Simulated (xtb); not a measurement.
xtb input (GFN-FF):

```bash
xtb mol.xyz --gfnff --opt tight --chrg 0 --uhf 1
```
mol.xyz:
```
2

Ba    -0.00000000    -0.00000000    -0.30023527
F      0.00000000     0.00000000     1.86813054
```

Output:

```
-----------------------------------------------------------
     |                   =====================                   |
     |                           x T B                           |
     |                   =====================                   |
     |                         S. Grimme                         |
     |          Mulliken Center for Theoretical Chemistry        |
     |                    University of Bonn                     |
      -----------------------------------------------------------

   xtb is free software: you can redistribute it and/or modify it under
   the terms of the GNU Lesser General Public License as published by
   the Free Software Foundation, either version 3 of the License, or
   (at your option) any later version.

   xtb is distributed in the hope that it will be useful,
   but WITHOUT ANY WARRANTY; without even the implied warranty of
   MERCHANTABILITY or FITNESS FOR A PARTICULAR PURPOSE.  See the
   GNU Lesser General Public License for more details.

   Cite this work as:
   * C. Bannwarth, E. Caldeweyher, S. Ehlert, A. Hansen, P. Pracht,
     J. Seibert, S. Spicher, S. Grimme, WIREs Comput. Mol. Sci., 2020, 11,
     e01493. DOI: 10.1002/wcms.1493

   for GFN2-xTB:
   * C. Bannwarth, S. Ehlert and S. Grimme., J. Chem. Theory Comput., 2019,
     15, 1652-1671. DOI: 10.1021/acs.jctc.8b01176
   for GFN1-xTB:
   * S. Grimme, C. Bannwarth, P. Shushkov, J. Chem. Theory Comput., 2017,
     13, 1989-2009. DOI: 10.1021/acs.jctc.7b00118
   for GFN0-xTB:
   * P. Pracht, E. Caldeweyher, S. Ehlert, S. Grimme, ChemRxiv, 2019, preprint.
     DOI: 10.26434/chemrxiv.8326202.v1
   for GFN-FF:
   * S. Spicher and S. Grimme, Angew. Chem. Int. Ed., 2020, 59, 15665-15673.
     DOI: 10.1002/anie.202004239

   for ALPB and GBSA implicit solvation:
   * S. Ehlert, M. Stahn, S. Spicher, S. Grimme, J. Chem. Theory Comput.,
     2021, 17, 4250-4261. DOI: 10.1021/acs.jctc.1c00471

   for ddCOSMO and CPCM-X implicit solvation:
   * M. Stahn, S. Ehlert, S. Grimme, J. Phys. Chem. A,
     2023, XX, XXXX-XXXX. DOI: 10.1021/acs.jpca.3c04382

   for DFT-D4:
   * E. Caldeweyher, C. Bannwarth and S. Grimme, J. Chem. Phys., 2017,
     147, 034112. DOI: 10.1063/1.4993215
   * E. Caldeweyher, S. Ehlert, A. Hansen, H. Neugebauer, S. Spicher,
     C. Bannwarth and S. Grimme, J. Chem. Phys., 2019, 150, 154122.
     DOI: 10.1063/1.5090222
   * E. Caldeweyher, J.-M. Mewes, S. Ehlert and S. Grimme, Phys. Chem. Chem. Phys.
     2020, 22, 8499-8512. DOI: 10.1039/D0CP00502A

   for sTDA-xTB:
   * S. Grimme and C. Bannwarth, J. Chem. Phys., 2016, 145, 054103.
     DOI: 10.1063/1.4959605

   in the mass-spec context:
   * V. Asgeirsson, C. Bauer and S. Grimme, Chem. Sci., 2017, 8, 4879.
[...]

........................................................................
.............................. CYCLE    5 ..............................
........................................................................
     iter. time                 ...        0 min,  0.000 sec
 * total energy  :    -0.2192251 Eh     change       -0.5773814E-06 Eh
   gradient norm :     0.0000002 Eh/α   predicted    -0.3846666E-06 ( -33.38%)
   displ. norm   :     0.0000021 α      lambda       -0.7406944E-09
   maximum displ.:     0.0000021 α      in ANC's #1, #1, #1, ...

   *** GEOMETRY OPTIMIZATION CONVERGED AFTER 5 ITERATIONS ***

------------------------------------------------------------------------
 total energy gain   :        -0.0030421 Eh       -1.9089 kcal/mol
 total RMSD          :         0.1922560 a0        0.1017 Å
 total power (kW/mol):        -1.5973990 (step)********** (real)
------------------------------------------------------------------------

 ANCopt (total)                0 d,  0 h,  0 min,  0.000 sec
 optimizer setup                ...        0 min,  0.000 sec ( 12.514%)
 model hessian                  ...        0 min,  0.000 sec (  2.464%)
 ANC generation                 ...        0 min,  0.000 sec ( 12.930%)
 coordinate transformation      ...        0 min,  0.000 sec (  2.689%)
 single point calculation       ...        0 min,  0.000 sec ( 13.288%)
 optimization log               ...        0 min,  0.000 sec ( 12.343%)
 hessian update                 ...        0 min,  0.000 sec (  1.408%)
 rational function              ...        0 min,  0.000 sec ( 16.850%)

================
 final structure:
================
2
 xtb: 6.7.1 (edcfbbe)
Ba           0.00000000000000        0.00000000000000       -0.40197275604076
F            0.00000000000000        0.00000000000000        1.96986802604076
Note: The following floating-point exceptions are signalling: IEEE_DIVIDE_BY_ZERO IEEE_UNDERFLOW_FLAG IEEE_DENORMAL
normal termination of xtb

 Bond Distances (Angstroems)
 ---------------------------
Ba1-F2=2.3718        F2-Ba1=2.3718
 Ba F  Rav=2.3718 sigma=0.0000  Rmin=2.3718  Rmax=2.3718     1

 selected bond angles (degree)
 --------------------

 selected dihedral angles (degree)
 ---------------------------------

           -------------------------------------------------
          |                Final Singlepoint                |
           -------------------------------------------------
         :::::::::::::::::::::::::::::::::::::::::::::::::::::
         ::                     SUMMARY                     ::
         :::::::::::::::::::::::::::::::::::::::::::::::::::::
         :: total energy              -0.219225086026 Eh    ::
         :: gradient norm              0.000000175951 Eh/a0 ::
         ::.................................................::
         :: bond energy               -0.108400497524 Eh    ::
         :: angle energy               0.000000000000 Eh    ::
         :: torsion energy             0.000000000000 Eh    ::
         :: repulsion energy           0.000070888938 Eh    ::
         :: electrostat energy        -0.110577717032 Eh    ::
         :: dispersion energy         -0.000317760409 Eh    ::
         :: HB energy                  0.000000000000 Eh    ::
         :: XB energy                  0.000000000000 Eh    ::
         :: bonded atm energy          0.000000000000 Eh    ::
         :: external energy            0.000000000000 Eh    ::
         :: add. restraining           0.000000000000 Eh    ::
         :: total charge               0.000000000000 e     ::
         :::::::::::::::::::::::::::::::::::::::::::::::::::::

           -------------------------------------------------
          |                Property Printout                |
           -------------------------------------------------

molecular dipole:
                 x           y           z       tot (Debye)
 q only:        0.000       0.000      -1.763       4.482
           -------------------------------------------------
          |                Geometry Summary                 |
           -------------------------------------------------

      molecular mass/u    :      156.3252948
   center of mass at/Å    :        0.0000000       0.0000000      -0.1137201
  moments of inertia/u·Å² :        0.0000000E+00   0.9388897E+02   0.9388897E+02
rotational constants/cm⁻¹ :             Infinity   0.1795486E+00   0.1795486E+00

 * 1 selected distances

     #   Z          #   Z                                           value/Å
     0   0          0   0                                         0.0000000 (max)

 * 0 distinct bonds (by element types)

   Z      Z             #   av. dist./Å        max./Å        min./Å

optimized geometry written to: xtbopt.xyz

           -------------------------------------------------
          | TOTAL ENERGY               -0.219225086026 Eh   |
          | GRADIENT NORM               0.000000175951 Eh/α |
           -------------------------------------------------
########################################################################
[WARNING] Runtime exception occurred
-1- gfnff_setup: Could not read topology file.
########################################################################

------------------------------------------------------------------------
------------------------------------------------------------------------
 total:
 SCF:
 ANC optimizer:
```
